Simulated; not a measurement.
Reactions of C₃H₅ClSi (`C#C[SiH](C)Cl`).

Computed with an electronic-structure code on PBE0-D4/def2-TZVP structures; ΔE is electronic, products minus reactants. CBS: MP2 limit from def2 TZ/QZ plus the TZ coupled-cluster correction, frozen cores. This one scheme is used for every species, atoms too. DFT in def2-TZVPP. No spin–orbit coupling; open shells (•) take unrestricted orbitals. Spin–orbit coupling would lower the free atoms: a little for C, Cl, Si. Each species was taken in one conformer, which may not be the lowest.

```tsv
reaction	CCSD(T)/CBS(def2) (kJ/mol)
`C#C[SiH](C)Cl` → `[CH3]`• + `C#C[SiH]Cl`•	406
`C#C[SiH](C)Cl` + NH₃ → `C[SiH](N)Cl` + acetylene	-23
`C#C[SiH](C)Cl` + `N=CS` → `C#CC(=N)S` + `C[SiH2]Cl`	?
`C#C[SiH](C)Cl` + `BS` → `BS[SiH](C)Cl` + acetylene	?
`C#C[SiH](C)Cl` + SiH₄ → `C#C[SiH]([SiH3])Cl` + CH₄	5
`C#C[SiH](C)Cl` + HCl → `C#C[SiH](Cl)Cl` + CH₄	?
`C#C[SiH](C)Cl` + `[NH2][AlH2]` → `C[SiH](Cl)[NH][AlH2]` + acetylene	-32
`C#C[SiH](C)Cl` → `[SiH3]C1=CC1Cl`	274
`C#C[SiH](C)Cl` + `BCC(C)C` → `B[SiH](C)C#C` + `CC(C)CCl`	183
`C#C[SiH](C)Cl` → 3 C• + Cl• + 5 H• + Si•	3957
```

(1) Fill in the missing values. (Estimate.)

Largest T1 diagnostic: 0.024, for `C#C[SiH]Cl`•.

Results:

(1) Computed: `C#C[SiH](C)Cl` + `N=CS` → `C#CC(=N)S` + `C[SiH2]Cl`: +59.7 kJ/mol; `C#C[SiH](C)Cl` + `BS` → `BS[SiH](C)Cl` + acetylene: -17.1 kJ/mol; `C#C[SiH](C)Cl` + HCl → `C#C[SiH](Cl)Cl` + CH₄: -92.2 kJ/mol.

Wall times of runs on species here (2 to 16 atoms): PBE0-D4/def2-TZVPP single point (22 runs), 0.2 to 8.5 s each on 2 to 4 threads; PBE0-D4/def2-TZVP vibrational analysis (17 runs), 1.5 s to 5 min each on 2 to 4 threads, plus one NVIDIA H100 GPU for one of the runs. They ran on various AMD EPYC, Arm Neoverse and Intel Xeon processors (where recorded). Some hosts and some GPUs were shared, so the times are rough. The program was a development build.
